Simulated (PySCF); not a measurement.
## Substituent effects on chemical shifts

Parent skeleton `[CH2:1]=[CH:2][CH2:3][SiH2:4][SiH2:5][SiH2:6][Cl:7]`; one hydrogen on atom 2 is replaced by X. Hydrogens on one atom are averaged.

Calculated, not measured (PySCF 2.14.0 with density-fitted response routines): shieldings: GIAO PBE0/pcSseg-1, GFN2-xTB structure. Averaged over atoms made equivalent by symmetry, fast rotation or ring inversion, one conformer, no relativistic terms, gas phase.

Scale: ¹³C (σ = 186.93 ppm) and ²⁹Si (σ = 349.16 ppm) and ¹H (σ = 31.72 ppm) vs TMS; ³⁵Cl (σ = 949.78 ppm) vs HCl (reference shieldings calculated alike).

Parent (X = H): C1 120.5, C2 144.9, C3 22.7, Si4 -65.3, Si5 -128.3, Si6 -25.9, Cl7 -96.8, H(C1) 5.32, H(C3) 2.01 ppm. Effects are Δδ = δ(X) − δ(H), positive for deshielding.

Known members:
```json
{"X": "ethynyl", "C1": "+9.8", "C2": "-8.0", "C3": "+2.0", "Si4": "-2.4", "Si5": "+5.8", "Si6": "+0.7", "Cl7": "+9.9", "H(C1)": "+0.34", "H(C3)": "-0.05"}
```

Four more derivatives gave (Δδ, ppm):
```
compound     C1     C2    C3   Si4    Si5   Si6    Cl7  H(C1)  H(C3)
       1   -4.9   +8.4  +1.6  -4.7   +4.5  -1.8   -2.0  -0.36  -0.29
       2  +15.6  -15.3  +0.9  +2.6   +2.8  +2.4   +1.5  +0.72  +0.37
       3  -26.5  +32.4  -3.3  -3.3  +10.2  -6.3  +11.6  -0.78  -0.11
       4   -4.6  +11.0  +4.3  +1.2   +5.3  +3.5   -2.8  -0.01  +0.43
```

Their substituents are CH3, CN, Cl, F. Which is which?

Results:

1: X = CH3 (C=C(C)C[SiH2][SiH2][SiH2]Cl); 2: X = CN (C=C(C#N)C[SiH2][SiH2][SiH2]Cl); 3: X = F (C=C(F)C[SiH2][SiH2][SiH2]Cl); 4: X = Cl (C=C(Cl)C[SiH2][SiH2][SiH2]Cl).

Cost: 6 timed runs behind this (PBE0/pcSseg-1 NMR shielding; inputs of 18 to 21 atoms) took 75 s to 1.9 min of wall time each (median 95 s), on one thread of Arm Neoverse N1. The hosts were shared with other jobs, which can slow a run.
